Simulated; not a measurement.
Born–Oppenheimer molecular dynamics of ClH3Sn (5 atoms, charge 0, multiplicity 1). It goes on from the last frame of an earlier run, with new velocities.

Theory: RKS PBE0-D4/def2-mTZVP.

- ensemble: NVT, Langevin thermostat
- time step: 0.5 fs
- steps asked: 166
- set temperature: 300 K
- friction: 0.02 /fs
- seed: 41760

Frames 2.5 fs apart, positions in Å, forces in eV/Å.

Velocities at 30 fs (Å/ps):

```
Sn 1.67 -1.25 0.88
H 13.73 -7.80 8.46
Cl -4.45 4.15 4.90
H 1.35 -4.48 -2.67
H -7.56 -10.08 -1.28
```

```xyz
5
Properties=species:S:1:pos:R:3:forces:R:3 time_fs=30 energy_less_start_eV=-0.086 T=263
Sn -0.035 -0.001 0.087 0.29 0.32 -0.04
H 0.502 -0.113 1.692 -0.02 0.19 0.18
Cl 1.939 -0.065 -1.176 0.17 -0.04 -0.11
H -0.701 1.505 -0.407 -0.09 -0.33 0.18
H -0.816 -1.445 -0.276 -0.35 -0.14 -0.21
5
Properties=species:S:1:pos:R:3:forces:R:3 time_fs=32.5 energy_less_start_eV=-0.088 T=299
Sn -0.030 -0.003 0.090 0.09 -0.24 0.33
H 0.534 -0.130 1.710 -0.18 0.20 -0.14
Cl 1.929 -0.054 -1.163 0.39 -0.05 -0.27
H -0.698 1.486 -0.401 -0.18 -0.13 0.15
H -0.839 -1.463 -0.296 -0.12 0.23 -0.08
5
Properties=species:S:1:pos:R:3:forces:R:3 time_fs=35 energy_less_start_eV=-0.068 T=279
Sn -0.025 -0.005 0.092 -0.10 -0.80 0.67
H 0.569 -0.133 1.715 -0.28 0.17 -0.29
Cl 1.916 -0.044 -1.151 0.66 -0.07 -0.47
H -0.697 1.456 -0.385 -0.34 0.25 0.05
H -0.864 -1.466 -0.319 0.05 0.44 0.04
5
Properties=species:S:1:pos:R:3:forces:R:3 time_fs=37.5 energy_less_start_eV=-0.049 T=240
Sn -0.020 -0.006 0.093 -0.39 -0.90 0.92
H 0.592 -0.107 1.719 -0.34 0.11 -0.36
Cl 1.903 -0.036 -1.139 0.95 -0.08 -0.68
H -0.706 1.447 -0.363 -0.37 0.35 0.01
H -0.889 -1.458 -0.332 0.16 0.51 0.11
5
Properties=species:S:1:pos:R:3:forces:R:3 time_fs=40 energy_less_start_eV=-0.066 T=312
Sn -0.015 -0.007 0.094 -0.85 -0.42 0.85
H 0.575 -0.069 1.704 -0.20 0.04 -0.07
Cl 1.894 -0.027 -1.129 1.16 -0.07 -0.84
H -0.755 1.447 -0.331 -0.22 0.18 0.01
H -0.915 -1.420 -0.318 0.11 0.27 0.05
5
Properties=species:S:1:pos:R:3:forces:R:3 time_fs=42.5 energy_less_start_eV=-0.056 T=255
Sn -0.010 -0.008 0.094 -1.20 0.36 0.75
H 0.532 -0.029 1.689 0.03 -0.03 0.33
Cl 1.889 -0.016 -1.120 1.30 -0.07 -0.95
H -0.804 1.456 -0.279 -0.03 -0.03 -0.02
H -0.940 -1.362 -0.289 -0.10 -0.23 -0.12
5
Properties=species:S:1:pos:R:3:forces:R:3 time_fs=45 energy_less_start_eV=-0.007 T=207
Sn -0.007 -0.009 0.093 -1.44 1.01 0.69
H 0.493 0.021 1.682 0.20 -0.10 0.62
Cl 1.888 -0.008 -1.115 1.35 -0.07 -0.99
H -0.846 1.470 -0.223 0.16 -0.25 -0.08
H -0.966 -1.316 -0.269 -0.27 -0.59 -0.24
5
Properties=species:S:1:pos:R:3:forces:R:3 time_fs=47.5 energy_less_start_eV=0.010 T=216
Sn -0.004 -0.011 0.093 -1.68 0.74 1.03
H 0.470 0.073 1.709 0.17 -0.21 0.32
Cl 1.889 0.001 -1.113 1.32 -0.07 -0.98
H -0.877 1.453 -0.161 0.15 -0.12 -0.22
H -1.020 -1.306 -0.269 0.03 -0.34 -0.15
5
Properties=species:S:1:pos:R:3:forces:R:3 time_fs=50 energy_less_start_eV=0.044 T=175
Sn -0.002 -0.013 0.094 -1.74 0.23 1.52
H 0.457 0.115 1.751 0.07 -0.33 -0.20
Cl 1.892 0.010 -1.113 1.27 -0.05 -0.95
H -0.908 1.413 -0.111 0.04 0.18 -0.35
H -1.054 -1.319 -0.280 0.36 -0.04 -0.03
5
Properties=species:S:1:pos:R:3:forces:R:3 time_fs=52.5 energy_less_start_eV=0.088 T=166
Sn 0.003 -0.016 0.095 -1.67 0.28 1.89
H 0.470 0.150 1.786 -0.03 -0.43 -0.62
Cl 1.897 0.020 -1.114 1.19 -0.03 -0.91
H -0.934 1.399 -0.076 0.08 0.18 -0.39
H -1.056 -1.319 -0.297 0.44 0.00 0.03
5
Properties=species:S:1:pos:R:3:forces:R:3 time_fs=55 energy_less_start_eV=0.098 T=151
Sn 0.006 -0.017 0.098 -1.51 0.66 1.94
H 0.497 0.174 1.792 -0.11 -0.48 -0.74
Cl 1.905 0.030 -1.114 1.11 -0.01 -0.86
H -0.961 1.397 -0.067 0.20 0.03 -0.36
H -1.032 -1.305 -0.322 0.30 -0.20 0.02
5
Properties=species:S:1:pos:R:3:forces:R:3 time_fs=57.5 energy_less_start_eV=0.058 T=251
Sn 0.008 -0.018 0.101 -1.23 0.87 1.62
H 0.522 0.164 1.760 -0.08 -0.44 -0.45
Cl 1.913 0.041 -1.113 1.03 0.02 -0.82
H -0.975 1.385 -0.075 0.21 0.02 -0.32
H -0.980 -1.300 -0.352 0.06 -0.47 -0.03
```

Of the whole run (83 fs, mean temperature of the second half 332 K): The mean temperature of the second half is 11 % above the set value. A run of 0.083 ps of so small a system gives no equilibrium averages.

Run time: 6.6 min on 1 thread of Arm Neoverse V2 (shared host), peak memory 0.13 GiB.
